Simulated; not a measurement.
Reactions of `CC[SiH2]SC`.

Program: an electronic-structure code. Geometries: PBE0-D4/def2-TZVP. ΔE: electronic, gas phase. CBS: MP2 limit from def2 TZ/QZ plus the TZ coupled-cluster correction, frozen cores. This one scheme is used for every species. DFT in def2-TZVPP. def2 core potentials past Kr. For Ge, I, Sb, Te outer-core shells are correlated without core-valence functions, which leaves a few kJ/mol of doubt a bond. Scalar relativity is left out up to krypton. Each species was taken in one conformer, which may not be the lowest.

```json
{"reaction": "`CC[SiH2]SC` + `FI` → `CS[SiH2]I` + `CCF`", "CCSD(T)/CBS(def2) (kJ/mol)": "-179"}
{"reaction": "`CC[SiH2]SC` + `[NH2][GeH2][F]` → `[CH3][GeH]([NH2])[F]` + `CC[SiH2]S`", "CCSD(T)/CBS(def2) (kJ/mol)": "?"}
{"reaction": "`CC[SiH2]SC` + `B[CH2][GeH2][CH3]` → `BC[SiH2]CC` + `C[S][GeH2][CH3]`", "CCSD(T)/CBS(def2) (kJ/mol)": "6"}
{"reaction": "`CC[SiH2]SC` + `[F][AlH][PH2]` → `CC[SiH2]P` + `C[S][AlH][F]`", "CCSD(T)/CBS(def2) (kJ/mol)": "-21"}
{"reaction": "`CC[SiH2]SC` + `C#[C][AlH][NH2]` → `CS[SiH2][AlH][NH2]` + `C#CCC`", "CCSD(T)/CBS(def2) (kJ/mol)": "?"}
{"reaction": "`CC[SiH2]SC` + `[SbH2][TeH]` → `CC[SiH2][TeH]` + `C[S][SbH2]`", "CCSD(T)/CBS(def2) (kJ/mol)": "33"}
```

Question: Fill in the missing values. (An estimate is asked.)

Answer: Computed: `CC[SiH2]SC` + `[NH2][GeH2][F]` → `[CH3][GeH]([NH2])[F]` + `CC[SiH2]S`: -57.1 kJ/mol; `CC[SiH2]SC` + `C#[C][AlH][NH2]` → `CS[SiH2][AlH][NH2]` + `C#CCC`: +77.5 kJ/mol.

Largest T1 diagnostic: 0.014, for `[F][AlH][PH2]`.

Wall-clock times of runs on species here (2 to 16 atoms): PBE0-D4/def2-TZVPP single point (19 runs), 0.76 to 6 s each on 2 to 4 threads, plus one NVIDIA H100 GPU for one of the runs; PBE0-D4/def2-TZVP vibrational analysis (15 runs), 11 s to 3 min each on 2 to 4 threads. They ran on various AMD EPYC, Arm Neoverse and Intel Xeon processors (where recorded). Some hosts and some GPUs were shared, so the times are rough. The program was a development build.
